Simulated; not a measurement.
Task: Name a neutral molecule of C, Cl, Si and H with LUMO energy (ωB97M-V/def2-TZVPP) between 1.25 and 1.55 eV and size of the dipole moment (B3LYP/def2-TZVPP) between 1.85 and 2.15 D (PBE0-D4/def2-TZVP geometry).

Result: `[SiH3]C1(Cl)C[SiH2]1` (1.31 eV, 1.87 D); `ClC1C[SiH2]1` (1.48 eV, 1.99 D); `C[C@H]1[SiH2][C@@H]1Cl` (1.50 eV, 2.09 D); `CC1(Cl)C[SiH2]1` (1.50 eV, 1.95 D); `C=C([SiH3])CCl` (1.32 eV, 1.97 D); `C=C=C([SiH3])CCl` (1.54 eV, 2.01 D). Other molecules can fit too; these were computed, each in one conformer that needn't be the lowest.

B3LYP here is the variant with VWN-RPA as its local correlation; programs differ in this.

Wall times of runs on species here: PBE0-D4/def2-TZVP vibrational analysis (2 runs), 86 s to 11 min each. They ran on 2 to 4 threads of Intel Xeon 6975P-C (where recorded). Some shared hosts; development build.
